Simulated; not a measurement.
The gradient vanishes at this geometry of F3Si (point group C3v).

```xyz
4

F      1.4802    -0.0066    -0.2661
Si     0.0354     0.0054     0.4271
F     -0.7550     1.2971    -0.0969
F     -0.7606    -1.2958    -0.0640
```
Charge 0, spin multiplicity 2.

Is this stationary point a minimum or a saddle point for PBE/def2-TZVP, unrestricted as run? Give the evidence from the Hessian.

Minimum. Harmonic wavenumbers (cm⁻¹): 269, 269, 380, 784, 910, 910. At this point <S²> = 0.75.
